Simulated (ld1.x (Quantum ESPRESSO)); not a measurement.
## What the settings do to the TM semilocal potential of Lr

Base potential:

- Element: Lr
- Generator: ld1.x (Quantum ESPRESSO) 7.5
- Type: norm-conserving Troullier–Martins (semilocal form)
- Functional: PBEsol
- Relativity: scalar-relativistic
- Frozen core: [Rn] 5f14
- Valence charge: 3
- Reference configuration: 6d1 7s1.5 7p0.5
- Partial waves: 7p (bound): rc 3.20 bohr; 6d (bound): rc 2.35 bohr; 7s (bound): rc 2.80 bohr
- Local potential: the s channel
- Core correction: Bessel-smoothed model core inside 1.65 bohr

Cutoffs, loose and tight: the cutoffs (Ry, on a coarse ladder) from which the occupation-weighted sum of valence levels, in a spherical-Bessel basis at the reference potential, stays within 10 and 1 mRy of its value at 400 Ry. They do not see the model core or the augmentation charge, which bear on the density cutoff. Test errors are all-electron minus pseudo excitation energies from the reference, over the configurations 6d1 7s2 7p0; 6d1 7s1 7p0; 6d1 7s0 7p0; 6d1 7s0 7p2; 6d2 7s0 7p0; 6d1.5 7s1.5 7p0; 6d2 7s1 7p0. A dash means not determined; rows that change the core or the reference have their own tests.

A semilocal file is local in each channel, so a ghost entry of none says nothing of the separable form that plane-wave codes build from it.

| change | outcome | cutoff, loose | cutoff, tight | bound ghosts | largest test error (meV) |
| --- | --- | --- | --- | --- | --- |
| base | generated | 12 Ry | 18 Ry | none | -74 |
| wave 7s (bound): rc 2.80 bohr becomes 7s (bound): rc 2.20 bohr | generated | 15 Ry | 35 Ry | none | -74 |
| wave 7s (bound): rc 2.80 bohr becomes 7s (bound): rc 2.72 bohr | generated | 12 Ry | 18 Ry | none | -74 |
| wave 7s (bound): rc 2.80 bohr becomes 7s (bound): rc 3.08 bohr | generated | 12 Ry | 18 Ry | none | -75 |
| wave 7s (bound): rc 2.80 bohr becomes 7s (bound): rc 3.48 bohr | generated | 12 Ry | 18 Ry | none | -84 |
| wave 7s (bound): rc 2.80 bohr becomes 7s (bound): rc 3.88 bohr | generated | 12 Ry | 18 Ry | none | -116 |
| wave 7s (bound): rc 2.80 bohr becomes 7s (bound): rc 4.24 bohr | generated | 12 Ry | 18 Ry | none | -151 |

Reading the sweep of the s radius (base included, trends over the rows without a ghost): The loose cutoff stays near 12 Ry. The median size of the test errors (rows with all tests solved) falls from 22.7 meV at 2.2 to 7.1 meV at 4.24 bohr, with one reversal. This runs against the usual rule that a larger radius transfers worse; these runs do not show why.

Cost: 7 timed runs behind this took 1.7 s of wall time each, on one thread (processor not recorded).
